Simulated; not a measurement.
A set of 12 reactions (ligand exchange), with CCSD(T)/CBS values in kJ/mol:

```csv
reaction,ΔE
`[BH2][GeH2][O][SiH2]F` + `OCF` → `FCO[SiH2]F` + `[BH2][GeH2][OH]`,25.0
`N[SiH]([SiH3])BF` + `OCS` → `FBOCS` + `N[SiH2][SiH3]`,-182.2
`C[O][Zn][CH3]` + `O[SiH3]` → `C[O][Zn][O][SiH3]` + CH₄,-71.5
`C[AsH][AlH2]` + `N[SiH3]` → `C[AsH]N[SiH3]` + `[AlH3]`,72.2
`O[SiH2][SnH2][Cl]` + H₂Se → `O[SiH2][SeH]` + `[Cl][SnH3]`,-39.6
`C[O][Ge]([CH3])([OH])[Cl]` + HCl → `C[O][Ge]([OH])([Cl])[Cl]` + CH₄,-63.8
`ClB1C[SiH2]1` + HBr → `BrB1C[SiH2]1` + HCl,2.0
`C/[C]([AlH2])=C\F` + `C[Si](O)(F)F` → `C[Si](F)(F)[O][AlH2]` + `C/C=C\F`,-151.0
`[SiH3][In]([Cl])[Cl]` + HBr → `[Cl][In]([Cl])[Br]` + SiH₄,-76.8
`CS[SiH](N)Cl` + `N[SiH2]S` → `N[SiH2]S[SiH](N)Cl` + CH₃SH,-13.3
`S[SiH]1CO1` + H–F → `F[SiH]1CO1` + H₂S,-74.8
`N[SiH](F)Br` + `O=CO` → `O=CO[SiH](F)Br` + NH₃,-20.5
```

Computed with an electronic-structure code on PBE0-D4/def2-TZVP structures; ΔE is electronic, products minus reactants. CCSD(T)/CBS adds triple-zeta CCSD(T) − MP2 to the extrapolated MP2 energy (def2 sets, frozen cores). This one scheme is used for every species. Double bonds are as drawn, so ΔE can hold a change between cis and trans. DFT in def2-TZVPP. B3LYP here is the variant with VWN-RPA as its local correlation; programs differ in this. def2 core potentials past Kr. For As, Br, Ge, In, Se, Sn outer-core shells are correlated without core-valence functions, which leaves a few kJ/mol of doubt a bond. Scalar relativity is left out up to krypton. One conformer a species, not always the lowest.

(1) Give the mean, mean absolute and largest difference (level minus CCSD(T)/CBS, kJ/mol) for: PBE-D4, PBE0-D4, B3LYP-D4, ωB97X-V, ωB97M-V, B2PLYP, PBE0, B3LYP, MP2/def2-TZVPP, CCSD/def2-TZVPP, CCSD(T)/def2-TZVPP, MP2/def2-QZVPP, SCS-MP2/def2-QZVPP, HF/CBS(def2). (An estimate is asked.)

The largest T1 diagnostic in the set is 0.016, for `O=CO` (customary mark 0.02).

CCSD(T)/CBS is a level of theory with its own doubt, and the functionals carry their triple-zeta basis error, so these figures describe this set and don't rank the functionals.

Answers

(1) The program gave:
```tsv
level	mean	mean absolute	largest
PBE-D4	7.4	9.1	16.4
PBE0-D4	4.9	6.3	10.7
B3LYP-D4	-0.4	3.9	-8.2
ωB97X-V	-0.5	3.2	-6.2
ωB97M-V	-0.1	4.2	8.3
B2PLYP	-1.5	3.7	-9.6
PBE0	5.3	6.5	12.0
B3LYP	0.5	5.4	-12.8
MP2/def2-TZVPP	-2.0	2.9	-9.6
CCSD/def2-TZVPP	-2.1	2.7	-8.3
CCSD(T)/def2-TZVPP	-1.3	1.9	-4.4
MP2/def2-QZVPP	-1.5	2.3	-7.3
SCS-MP2/def2-QZVPP	-3.7	3.8	-7.6
HF/CBS(def2)	-11.3	14.9	-28.2
```

Wall times of runs on species here (2 to 13 atoms): PBE-D4/def2-TZVPP single point (45 runs), 0.2 to 7 s each on 2 to 4 threads, plus one NVIDIA H100 GPU for 4 of the runs; B97M-V/def2-TZVPP single point (35 runs), 0.45 to 18 s each on 2 to 4 threads, plus one NVIDIA H100 GPU for one of the runs; MP2/def2-QZVPP single point (29 runs), 4.3 to 37 s each on 2 to 4 threads, plus one NVIDIA H100 GPU for 3 of the runs; PBE0-D4/def2-TZVP vibrational analysis (34 runs), 1.2 s to 5.4 min each on 2 to 4 threads, plus one NVIDIA H100 GPU for 2 of the runs. They ran on various AMD EPYC, Arm Neoverse and Intel Xeon processors (where recorded). Some hosts and some GPUs were shared, and the program was a development build.
